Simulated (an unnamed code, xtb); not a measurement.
## Relaxing a trial structure of CH3F3Si

The starting geometry of this gas-phase singlet has its atoms placed at random.

```xyz
8

C     1.0540   -0.4035    0.3226
F    -2.1273    0.8466   -0.6450
F    -1.7567   -0.1507    0.4901
F     0.8793    1.3359    0.6842
Si   -0.3877    0.6995   -1.1302
H     1.6445   -1.0340    1.2259
H     1.0417    0.0671   -1.0591
H     1.5387    1.4715   -0.2015
```

Task: Guess where an optimisation with r2SCAN-D4/def2-SVP ends from this start.

Result: It ends as `C[Si](F)(F)F`. Distances that change by over a tenth: C1–H6 (1.25 → 1.10 Å), F2–Si5 (1.81 → 1.61 Å), F4–H8 (1.11 → 3.11 Å). Contacts that open: Si5–H7 (1.56 → 2.45 Å). Contacts that close: C1–Si5 (2.32 → 1.83 Å), C1–H7 (1.46 → 1.10 Å), C1–H8 (2.01 → 1.10 Å), F3–Si5 (2.29 → 1.61 Å), F4–Si5 (2.30 → 1.61 Å).

The energy falls by 20.34 eV over 33 steps:

```json
{"step": "1", "E − E(last) (eV)": "20.344"}
{"step": "5", "E − E(last) (eV)": "9.341"}
{"step": "8", "E − E(last) (eV)": "6.852"}
{"step": "12", "E − E(last) (eV)": "4.388"}
{"step": "15", "E − E(last) (eV)": "4.273"}
{"step": "19", "E − E(last) (eV)": "3.865"}
{"step": "22", "E − E(last) (eV)": "1.227"}
{"step": "26", "E − E(last) (eV)": "0.030"}
{"step": "29", "E − E(last) (eV)": "0.007"}
{"step": "33", "E − E(last) (eV)": "0.000"}
```

Final geometry (Å):

| atom | x (Å) | y (Å) | z (Å) |
| --- | --- | --- | --- |
| C | 1.0973 | -0.1270 | -0.1546 |
| F | -1.4893 | 0.5005 | -1.1728 |
| F | -1.2586 | 0.2982 | 1.3913 |
| F | -0.2783 | 2.3481 | 0.1647 |
| Si | -0.4902 | 0.7594 | 0.0581 |
| H | 0.9310 | -1.2130 | -0.2245 |
| H | 1.6071 | 0.2023 | -1.0729 |
| H | 1.7675 | 0.0638 | 0.6977 |

From the same start GFN2-xTB ends elsewhere, in pieces: CH2F2Si + FH.

From so rough a start the end depends on the optimiser's path, so another program may land elsewhere. The end wasn't checked by frequencies. Run with the unnamed code, 57 s on 1 thread of Intel(R) Xeon(R) 6975P-C (Granite Rapids) (shared host).
